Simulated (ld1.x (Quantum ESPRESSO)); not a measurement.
# ruthenium: PAW pseudisation with PBEsol, scalar-relativistic reference atom.

ld1.x (Quantum ESPRESSO) 7.5 was run on this input:

```
&input
   title='Ru', zed=44., rel=1, dft='PBESOL', iswitch=3,
   config='[Kr] 4d7.5 5s0.5 5p0',
   nld=3, rlderiv=2.65, eminld=-5.0, emaxld=5.0, deld=0.02
 /
 &inputp
   pseudotype=3, lpaw=.true., tm=.true., lloc=-2, rcloc=1.30,
   nlcc=.false.,
   which_augfun='PSQ', rmatch_augfun_nc=.true.,
   file_pseudopw='Ru.UPF', file_wfcaegen='ae.wfc', file_wfcncgen='nc.wfc', file_beta='beta', file_chi='chi', file_wfcusgen='us.wfc'
 /
6
5S  1  0   0.50   0.00  1.80  2.45  0.0
5S  1  0   0.00   0.35  1.80  2.45  0.0
4P  2  1   6.00   0.00  1.50  1.60  0.0
5P  3  1   0.00   0.00  1.50  1.60  0.0
4D  3  2   7.50   0.00  1.50  2.00  0.0
4D  3  2   0.00   1.45  1.50  2.00  0.0
 &test
   configts(1)='4p6 4d7.5 5s0.5 5p0'
 /
```

Command:

```bash
ld1.x < Ru.in > Ru.out
```

Output (shortened: banner, matrices, multipoles, cross overlaps and the repeated all-electron block are left out):

```
[... start of the log left out ...]
     s(5P/5P) =  1.000000  <r> =   5.6875  <r2> =   39.5337  r(max) =   4.0686

     ------------------------ End of All-electron run ------------------------

     --------------------- Generating PAW atomic setup --------------------

      Generating local potential from pseudized AE potential:
      Matching radius rcloc =   1.3000
      Enforcing V''(0)=0 (lloc=-2)

      Local pseudo, rcloc= 1.304 Estimated cut-off energy=    18.68 Ry

      Computing core charge for PAW:

       r > 0.70 : true rho core
       r < 0.70 : rho core = a sin(br)/r    a=  25.33  b=   3.75

      Integrated core pseudo-charge :   7.56
      Wfc-us  5S rcutus= 2.437  Estimated cut-off energy=    20.44 Ry
      Wfc-us  5S rcutus= 2.437  Estimated cut-off energy=     7.96 Ry
      Wfc-us  4P rcutus= 1.593  Estimated cut-off energy=    32.83 Ry
      Wfc-us  5P rcutus= 1.593  Estimated cut-off energy=    56.85 Ry
      Wfc-us  4D rcutus= 1.995  Estimated cut-off energy=    29.02 Ry
      Wfc-us  4D rcutus= 1.995  Estimated cut-off energy=    47.93 Ry

     Required augmentation: PSQ   radius:    2.450000

     Q pseudized with Bessel functions
     Expected ecutrho=     193.9031 due to l1=  1   l2=  2

 %%%%%%%%%%%%%%%%%%%%%%%%%%%%%%%%%%%%%%%%%%%%%%%%%%%%%%%%%%%%%%%%%%%%%%%%%%%%%%
     Error in routine new_paw_hamiltonian (1):
     negative rho
 %%%%%%%%%%%%%%%%%%%%%%%%%%%%%%%%%%%%%%%%%%%%%%%%%%%%%%%%%%%%%%%%%%%%%%%%%%%%%%

     stopping ...
```

The run stopped because the spherical valence density built from the smooth waves and the augmentation charge turned negative at some radius.

The run took about 0.16 s on one core of a shared server CPU.
